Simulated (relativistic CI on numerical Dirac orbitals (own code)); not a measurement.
# Level scheme of Mc LXVII

Calculated at this level of theory: Dirac-Coulomb-Breit CI, orbitals from a KLI potential per configuration, a model potential for QED, unscaled Slater integrals (own radial code, finite nucleus).

Configurations in the expansion (outside the closed core [Ar] 3d10): 4s²4p⁶4d¹⁰4f³, 4s²4p⁶4d⁹4f⁴, 4s²4p⁶4d¹⁰4f²5s, 4s²4p⁵4d¹⁰4f⁴, 4s²4p⁶4d¹⁰4f5s², 4s²4p⁶4d¹⁰4f²5p, 4s²4p⁶4d⁹4f³5s, 4s4p⁶4d¹⁰4f⁴, 4s²4p⁶4d¹⁰4f5s5p, 4s²4p⁶4d¹⁰4f²5d, 4s²4p⁶4d⁹4f²5s², 4s²4p⁶4d¹⁰4f²6s, 4s4p⁶4d¹⁰4f²5s². Levels of other configurations are missing.

The lowest level is 4s²4p⁶4d¹⁰4f³ ⁴I°9/2, with 54 % of that term; Hund's rules for 4s²4p⁶4d¹⁰4f³ give ⁴I° with J = 9/2, in agreement.

| No. | Configuration | Term | J | E (eV) | % | Lifetime (s) |
| --- | --- | --- | --- | --- | --- | --- |
| 1 | 4s²4p⁶4d¹⁰4f³ | ⁴I° | 9/2 | 0.000 | 54 |  |
| 2 | 4s²4p⁶4d¹⁰4f³ | ²D° | 3/2 | 11.275 | 46 |  |
| 3 | 4s²4p⁶4d¹⁰4f³ | ²F° | 5/2 | 18.702 | 41 | 2.05e-02 |
| 4 | 4s²4p⁶4d¹⁰4f³ | ⁴I° | 11/2 | 48.880 | 84 | 5.95e-07 |
| 5 | 4s²4p⁶4d¹⁰4f³ | ²G° | 9/2 | 54.315 | 35 | 1.03e-06 |
| 6 | 4s²4p⁶4d¹⁰4f³ | ²K° | 13/2 | 58.514 | 62 | 2.02e-04 |
| 7 | 4s²4p⁶4d¹⁰4f³ | ⁴F° | 5/2 | 58.963 | 62 | 1.05e-06 |
| 8 | 4s²4p⁶4d¹⁰4f³ | ²G° | 7/2 | 59.317 | 54 | 3.71e-06 |
| 9 | 4s²4p⁶4d¹⁰4f³ | ⁴F° | 3/2 | 59.444 | 33 | 1.11e-06 |
| 10 | 4s²4p⁶4d¹⁰4f³ | ²L° | 15/2 | 63.337 | 55 | 2.77e-03 |
| 11 | 4s²4p⁶4d¹⁰4f³ | ⁴G° | 7/2 | 64.920 | 55 | 8.52e-07 |
| 12 | 4s²4p⁶4d¹⁰4f³ | ⁴D° | 5/2 | 67.663 | 38 | 9.26e-07 |
| 13 | 4s²4p⁶4d¹⁰4f³ | ⁴D° | 1/2 | 67.752 | 67 | 1.35e-06 |
| 14 | 4s²4p⁶4d¹⁰4f³ | ⁴D° | 3/2 | 67.832 | 41 | 2.57e-06 |
| 15 | 4s²4p⁶4d¹⁰4f³ | ²I° | 11/2 | 67.890 | 45 | 2.39e-05 |
| 16 | 4s²4p⁶4d¹⁰4f³ | ²H° | 9/2 | 72.827 | 40 | 4.66e-05 |
| 17 | 4s²4p⁶4d¹⁰4f³ | ²F° | 7/2 | 90.623 | 46 | 6.68e-06 |
| 18 | 4s²4p⁶4d¹⁰4f³ | ⁴I° | 13/2 | 101.736 | 76 | 3.85e-07 |
| 19 | 4s²4p⁶4d¹⁰4f³ | ²H° | 9/2 | 107.807 | 41 | 4.72e-07 |
| 20 | 4s²4p⁶4d¹⁰4f³ | ⁴I° | 15/2 | 109.161 | 45 | 8.36e-07 |
| 21 | 4s²4p⁶4d¹⁰4f³ | ²H° | 11/2 | 109.349 | 62 | 8.26e-07 |
| 22 | 4s²4p⁶4d¹⁰4f³ | ⁴F° | 7/2 | 109.910 | 53 | 5.06e-07 |
| 23 | 4s²4p⁶4d¹⁰4f³ | ⁴S° | 3/2 | 111.602 | 43 | 5.03e-07 |
| 24 | 4s²4p⁶4d¹⁰4f³ | ²D° | 5/2 | 114.940 | 65 | 8.11e-07 |
| 25 | 4s²4p⁶4d¹⁰4f³ | ⁴G° | 9/2 | 114.944 | 55 | 5.18e-07 |
| 26 | 4s²4p⁶4d¹⁰4f³ | ²I° | 11/2 | 117.813 | 40 | 9.41e-07 |
| 27 | 4s²4p⁶4d¹⁰4f³ | ²P° | 1/2 | 117.830 | 67 | 8.01e-07 |
| 28 | 4s²4p⁶4d¹⁰4f³ | ²I° | 13/2 | 118.139 | 83 | 1.44e-06 |
| 29 | 4s²4p⁶4d¹⁰4f³ | ²L° | 17/2 | 119.244 | 100 | 1.58e-06 |
| 30 | 4s²4p⁶4d¹⁰4f³ | ²D° | 3/2 | 121.131 | 45 | 4.55e-07 |
| 31 | 4s²4p⁶4d¹⁰4f³ | ²F° | 5/2 | 122.954 | 46 | 3.88e-07 |
| 32 | 4s²4p⁶4d¹⁰4f³ | ⁴D° | 7/2 | 124.856 | 47 | 6.77e-07 |
| 33 | 4s²4p⁶4d¹⁰4f³ | ²G° | 9/2 | 129.284 | 68 | 1.25e-06 |
| 34 | 4s²4p⁶4d¹⁰4f³ | ²G° | 7/2 | 133.703 | 48 | 1.15e-06 |
| 35 | 4s²4p⁶4d¹⁰4f³ | ²F° | 5/2 | 147.460 | 72 | 7.81e-07 |
| 36 | 4s²4p⁶4d¹⁰4f³ | ⁴I° | 15/2 | 157.440 | 47 | 3.88e-07 |
| 37 | 4s²4p⁶4d¹⁰4f³ | ²G° | 9/2 | 162.937 | 49 | 3.77e-07 |
| 38 | 4s²4p⁶4d¹⁰4f³ | ²H° | 11/2 | 166.780 | 50 | 3.75e-07 |
| 39 | 4s²4p⁶4d¹⁰4f³ | ²D° | 3/2 | 167.745 | 42 | 3.67e-07 |
| 40 | 4s²4p⁶4d¹⁰4f³ | ²D° | 5/2 | 179.351 | 43 | 3.66e-07 |
| 41 | 4s²4p⁶4d¹⁰4f³ | ²F° | 7/2 | 185.403 | 60 | 2.98e-07 |
| 42 | 4d⁹4f⁴(3H) | ⁴H | 9/2 | 419.376 | 21 | 8.06e-11 |
| 43 | 4d⁹4f⁴(3H) | ⁴H | 7/2 | 422.938 | 21 | 8.86e-11 |
| 44 | 4d⁹4f⁴(3H) | ⁴I | 11/2 | 425.367 | 19 | 1.60e-10 |
| 45 | 4d⁹4f⁴(3H) | ⁴G | 5/2 | 426.844 | 24 | 9.82e-11 |
| 46 | 4d⁹4f⁴(3H) | ⁴F | 3/2 | 428.523 | 30 | 5.14e-10 |
| 47 | 4d⁹4f⁴(3F) | ⁴P | 1/2 | 429.625 | 37 | 7.85e-11 |
| 48 | 4d⁹4f⁴(3H) | ²K | 13/2 | 431.257 | 22 | 3.47e-09 |
| 49 | 4d⁹4f⁴(3H) | ⁴F | 3/2 | 432.113 | 23 | 8.31e-11 |
| 50 | 4d⁹4f⁴(3F) | ⁴F | 5/2 | 433.089 | 17 | 1.01e-10 |
| 51 | 4d⁹4f⁴(1D) | ²G | 9/2 | 436.039 | 19 | 2.44e-09 |
| 52 | 4d⁹4f⁴(1D) | ²F | 7/2 | 440.936 | 17 | 2.93e-10 |
| 53 | 4d⁹4f⁴(1S) | ²D | 5/2 | 457.658 | 18 | 8.34e-10 |
| 54 | 4d⁹4f⁴(5I) | ⁶I | 11/2 | 464.727 | 26 | 8.59e-11 |
| 55 | 4d⁹4f⁴(3F) | ⁴F | 9/2 | 468.707 | 20 | 7.00e-11 |
| 56 | 4d⁹4f⁴(5I) | ⁶K | 13/2 | 468.912 | 25 | 1.16e-10 |
| 57 | 4d⁹4f⁴(5I) | ⁴I | 9/2 | 470.430 | 28 | 6.06e-11 |
| 58 | 4d⁹4f⁴(5F) | ⁶P | 3/2 | 471.587 | 27 | 1.04e-10 |
| 59 | 4d⁹4f⁴(3F) | ⁴F | 7/2 | 471.847 | 21 | 6.08e-11 |
| 60 | 4d⁹4f⁴(5G) | ⁶F | 5/2 | 472.199 | 23 | 9.34e-11 |
| 61 | 4d⁹4f⁴(3H) | ⁴K | 15/2 | 472.647 | 24 | 2.11e-10 |
| 62 | 4d⁹4f⁴(5I) | ⁴H | 7/2 | 473.532 | 25 | 4.36e-11 |
| 63 | 4d⁹4f⁴(5I) | ⁴G | 5/2 | 473.926 | 26 | 5.72e-11 |
| 64 | 4d⁹4f⁴(5I) | ⁴K | 11/2 | 474.615 | 35 | 1.67e-10 |
| 65 | 4s²4p⁶4d⁹4f⁴ | ²I | 13/2 | 474.789 | 21 | 6.60e-11 |
| 66 | 4d⁹4f⁴(3K) | ⁴M | 19/2 | 475.584 | 24 | 2.01e-08 |
| 67 | 4d⁹4f⁴(3K) | ⁴L | 17/2 | 475.630 | 25 | 8.75e-11 |
| 68 | 4d⁹4f⁴(1L) | ²N | 21/2 | 475.760 | 32 |  |
| 69 | 4d⁹4f⁴(3K) | ⁴H | 7/2 | 475.809 | 29 | 4.06e-11 |
| 70 | 4d⁹4f⁴(5I) | ⁴L | 15/2 | 477.520 | 26 | 9.89e-11 |

Energies count from the lowest computed level; ° marks odd parity; lifetimes are radiative, by E1, M1, E2, M2 decay to levels of this space only; some are left blank where a channel outside the calculation adds to the decay or the decay crosses a small, uncertain gap. Percentages are summed over parent terms; the parents shown are those of the largest component, closed shells are left out there.

The mean weight of the leading LS term, summed over parents, in these 70 levels is 42 %, and that of the leading jj configuration (from the same eigenvectors) 98 %, so jj coupling describes them better and the LS labels are nominal.

At this charge energies of transitions that change n are usually good to better than 1 %, and those within a shell (Δn = 0) to a few per cent.

LS names give the leading component of a level, which can be under half, so a name can repeat, a term be missing and a line seem to break the LS rules.

The calculation behind this took 3.2 s of wall time on one thread (processor not recorded).
